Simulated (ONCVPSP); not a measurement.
**Building the ONCV potential for Ru (Z = 44) (PBE, scalar-relativistic).**

```
Element                 : ruthenium (Ru)
Generator               : ONCVPSP 4.0.1
Type                    : optimised norm-conserving Vanderbilt (ONCV)
Functional              : PBE
Relativity              : scalar-relativistic
Frozen core             : [Kr]
Valence charge          : 8
Reference configuration : 4d6 (charge +2)
Partial waves           : s scattering state at 0.03 Ha: rc 1.55 bohr, ncon 4, nbas 9, qcut 3.5 1/bohr, 2 projectors, debl 4 Ha; p scattering state at 0.04 Ha: rc 1.50 bohr, ncon 3, nbas 6, qcut 6.4 1/bohr, 2 projectors, debl 2.2 Ha; 4d: rc 1.55 bohr, ncon 5, nbas 8, qcut 5.4 1/bohr, 2 projectors, debl 3.6 Ha
Local potential         : polynomial inside 1.25 bohr (lpopt 4, dvloc0 1 Ha)
Core correction         : Teter function, fcfact 5.5, rcfact 1.05
```

All-electron outer shells of the reference configuration (PBE, scalar-relativistic, ld1.x):

| shell | level (eV) | outermost node (bohr) | outermost maximum (bohr) |
| --- | --- | --- | --- |
| 4d | -24.14 | 0.48 | 1.20 |

Does the generator finish with these settings?

No. ONCVPSP 4.0.1 stopped with "optimize: ERROR ps0norm > uunorm, code will stop": the continuity conditions at rc already need more norm inside rc than the all-electron wave has, so norm conservation cannot be met. It happened in the s channel.

Cost: the ONCVPSP run behind this lasted 0.48 s of wall time on one thread (processor not recorded).
